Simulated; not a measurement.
Program: an electronic-structure code.

The input (input.yaml):

```yaml
crystal:
  lattice:
    - [0.0, 3.57, 3.57]
    - [3.57, 0.0, 3.57]
    - [3.57, 3.57, 0.0]
  atoms:
    - { symbol: C, position: [1.644e-05, 0.00011333, -0.00048961] }
    - { symbol: C, position: [0.12542483, 0.12552208, 0.12491771] }
    - { symbol: C, position: [0.00295687, 0.00305274, 0.49656834] }
    - { symbol: C, position: [0.12542409, 0.12552143, 0.62328539] }
    - { symbol: C, position: [0.0029539, 0.4971764, 0.00244681] }
    - { symbol: C, position: [0.12542509, 0.6238872, 0.12491793] }
    - { symbol: C, position: [0.00296244, 0.49717207, 0.49656511] }
    - { symbol: C, position: [0.12601466, 0.62478231, 0.62417671] }
    - { symbol: C, position: [0.49707869, 0.00305111, 0.0024481] }
    - { symbol: C, position: [0.62379017, 0.12552228, 0.12491782] }
    - { symbol: C, position: [0.49707406, 0.00305993, 0.49656404] }
    - { symbol: C, position: [0.62468726, 0.12610714, 0.62417817] }
    - { symbol: C, position: [0.49707575, 0.49717265, 0.00245318] }
    - { symbol: C, position: [0.62468401, 0.62478055, 0.12551027] }
    - { symbol: C, position: [0.5000175, 0.5001139, 0.49950958], spin: 0.09 }
    - { symbol: C, position: [0.62469214, 0.62478831, 0.62418353] }
    - { symbol: H, position: [0.75000029, 0.75011727, 0.74945493], spin: 0.35 }
magnetization:
  spin_polarized: true
basis:
  ecutwfc: 420.0
kpoints:
  mp_grid: { grid: [3, 3, 3] }
hamiltonian:
  xc: pbe
scf:
  occupations: { method: gaussian, width: 0.05 }
  lower_state_search: "off"
  max_iter: 70
neb:
  images: 5
  f_tol: 0.05
  initial_path: idpp
  max_iterations: 8
  spring: { min: 2.0, max: 10.0 }
  final_atoms:
    - { symbol: H, position: [0.87535206, 0.37420673, 0.87438815] }
    - { symbol: C, position: [0.62219151, 0.62738193, 0.62147037] }
    - { symbol: C, position: [0.49980393, 0.50060094, 0.49906731] }
    - { symbol: C, position: [0.62220276, 0.62737499, 0.12748568] }
    - { symbol: C, position: [0.50034755, 0.49932604, -0.0005661] }
    - { symbol: C, position: [0.62521009, 0.1243723, 0.62448156] }
    - { symbol: C, position: [0.49980415, -0.00104294, 0.49906864] }
    - { symbol: C, position: [0.62218559, 0.12135808, 0.12749635] }
    - { symbol: C, position: [0.49980398, -0.00104422, 0.00071244] }
    - { symbol: C, position: [0.12823168, 0.62738644, 0.62146369] }
    - { symbol: C, position: [0.00014401, 0.49931331, 0.49966565] }
    - { symbol: C, position: [0.12521098, 0.62436826, 0.12447943] }
    - { symbol: C, position: [0.00015858, 0.49932403, -0.00056778] }
    - { symbol: C, position: [0.12824108, 0.12134115, 0.62144762] }
    - { symbol: C, position: [0.00144769, -0.00104333, 0.49906827] }
    - { symbol: C, position: [0.12823547, 0.12135144, 0.12750088] }
    - { symbol: C, position: [0.00013939, -0.00042811, -0.00058362] }
  order_check: true
```

Run as:

```bash
$ dft run input.yaml --threads 2 --pin off --max-ram 5120MiB --backend cpu --events-out ev --progress --plain --runs-dir out
```

Task: What does the program answer?

Result: The program refused the input.

```
Error: 2 input errors — fix all and re-run
  1. invalid value for `neb.final_atoms`: atom 0 is H but atom 0 of crystal.atoms is C — the final endpoint must list the same atoms in the same order
  2. invalid value for `neb.final_atoms`: atom 16 is C but atom 16 of crystal.atoms is H — the final endpoint must list the same atoms in the same order
```

The PBE path search behind this (17 atoms in its input) lasted 0.02 s of wall time on 2 threads of Arm Neoverse V2. The host was shared with other jobs. The program was a development build.
